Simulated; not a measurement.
Values are calculated unless marked as measured or tabulated.
Ds, configuration [Rn] 5f14 6d9 7s1 (a chosen configuration; the ground configuration is not known). Level of theory: scalar-relativistic Kohn-Sham, PBE, spin-polarised, spherical densities, finite nucleus; open shells are filled with parallel spins first (spin-orbit coupling, left out, can overturn this in heavy ions); Fermi nuclear charge, rms radius 6.05 fm (estimated from 0.836 A^(1/3) + 0.57 fm) (a radial shooting solver on a logarithmic mesh with Libxc functionals).

Normalised radial functions P(r) = r R(r), r in bohr:

```
   r/bohr * 6d down (the largest magnitude, 0.798, reaches the edge; | marks zero)
0.0005377                             *
 0.000626                             *
0.0007346                             *
0.0008552                             *
 0.001004                             *
 0.001168                             *
 0.001371                             *
 0.001609                             *
 0.001873                             *
 0.002198                             *
 0.002559                             *
 0.003003                             *
 0.003496                             *
 0.004102                             *
 0.004814                             *
 0.005604                             *
 0.006577                             *
 0.007656                             *
 0.008985                             *
  0.01046                             *
  0.01227                             *
   0.0144                             |*
  0.01677                             |*
  0.01968                             |*
  0.02291                             | *
  0.02688                             | *
   0.0313                             |  *
  0.03673                             |   *
   0.0431                             |    *
  0.05018                             |     *
  0.05888                             |     *
  0.06855                             |     *
  0.08044                             |     *
  0.09365                             |    *
   0.1099                             | *
    0.129                            *|
   0.1501                        *    |
   0.1762                     *       |
   0.2051                    *        |
   0.2407                      *      |
   0.2802                         *   |
   0.3288                             | *
   0.3859                             |       *
   0.4492                             |           *
   0.5272                             |            *
   0.6137                             |        *
   0.7202                             |*
   0.8384                     *       |
   0.9839            *                |
    1.155      *                      |
    1.344  *                          |
    1.577  *                          |
    1.836    *                        |
    2.155        *                    |
    2.509            *                |
    2.944                *            |
    3.455                    *        |
    4.022                       *     |
     4.72                         *   |
    5.495                           * |
    6.448                            *|
    7.507                            *|
    8.809                             *
```

6d down: eigenvalue -5.189 eV, 3 radial nodes at r = 0.121, 0.310, 0.737 bohr, <r> = 1.94 bohr, 90 % of the charge inside 3.04 bohr.

Cost: the run behind this took 0.51 s on one thread (processor not recorded).
